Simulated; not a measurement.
`[AlH2][NH]CS` + `CCNC` → `CC[N](C)[AlH2]` + `NCS`  (ligand exchange at the Al–N bond)

Isolated molecules relaxed with PBE0-D4/def2-TZVP; ΔE leaves out vibrations. CCSD(T)/CBS is the MP2 limit (def2-TZVPP, def2-QZVPP) plus CCSD(T) − MP2 in def2-TZVPP, frozen cores. Each species was taken in one conformer, which may not be the lowest.

| species | CCSD/CBS(def2) energy (Eh) |
| --- | --- |
| `[AlH2][NH]CS` | -736.13596 |
| `CCNC` | -174.23739 |
| `CC[N](C)[AlH2]` | -416.86783 |
| `NCS` | -493.49947 |

Work out ΔE.

ΔE = (-416.86783) + (-493.49947) − (-736.13596) − (-174.23739) = 0.00605 Eh = +15.9 kJ/mol. CCSD(T)/CBS gives +14.3 kJ/mol.

Largest T1 diagnostic among the species: 0.012.

Leaving LDA and LC-ωPBE aside and taking each functional with its dispersion term where it has one, the values, not all of them listed here, spread over 4.9 kJ/mol, from revPBE-D4 to B2PLYP. LDA lies −7.4 kJ/mol from PBE without D4. The D4 term adds −4.7 kJ/mol with B3LYP and −2.5 kJ/mol with PBE0; it sums over pairs of atoms, weighted by their polarisabilities, and B3LYP, whose exchange is more repulsive, gets the larger term.

B3LYP here is the variant with VWN-RPA as its local correlation; programs differ in this.

Wall times of runs on species here (8 to 15 atoms): revPBE-D4/def2-TZVPP single point (4 runs), 1.3 to 2.2 s each; PBE0-D4/def2-TZVP vibrational analysis (4 runs), 53 s to 3 min each. They ran on 2 to 4 threads of AMD EPYC 9R14 or Arm Neoverse V2 (where recorded). Some hosts were shared with other jobs. The program was a development build.
